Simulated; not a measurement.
Input (PBE-QIDH/def2-TZVPD):

Input:
```yaml
crystal:
  periodic: [false, false, false]
  atoms:
    - {symbol: Si, position_ang: [-1.75970509, 0.01797307, -0.00365181]}
    - {symbol: I, position_ang: [0.55884607, -0.00570788, 0.00115974]}
    - {symbol: H, position_ang: [-2.47847676, 1.29880875, -0.00643869]}
    - {symbol: H, position_ang: [-2.50449345, -1.24791426, -0.00390218]}
basis:
  gaussian:
    orbitals: def2-TZVPD
hamiltonian:
  xc: {name: PBE-QIDH}
total_charge: 1
magnetization: {spin_polarized: false}
correlation: {electrons: outside_noble_gas}
```

Output:

```
Functional definition: PBE-QIDH
integrals: 0.09 GiB planned
944 factors; integrals over basis functions are off by at most 9.6e-4 eV
mean field: 0.46 GiB planned
mean field evaluation 1: about -15987.1333 eV, gradient 1.5e1 eV
mean field evaluation 2: about -15987.2388 eV, gradient 1.5e1 eV
mean field evaluation 4: about -15987.8507 eV, gradient 2.0e0 eV
mean field evaluation 8: about -15987.8599 eV, gradient 2.5e-2 eV
mean field evaluation 16: about -15987.8599 eV, gradient 3.3e-5 eV
mean field -15987.85985764 eV, -587.5430128075 hartree, gradient 3.8e-6 eV, S^2 0.000000; 0 other end points of the search recorded, 0 dependent functions left out
14 core orbitals not correlated
reference -15987.85986745 eV, -587.5430131680 hartree; 6, 6 occupied and 100, 100 virtual orbitals, 944 factors
second order -7.24497846 eV of doubles, -0.00000000 eV of singles
Total energy: -15990.27486027 eV, -587.6317625172 hartree
```
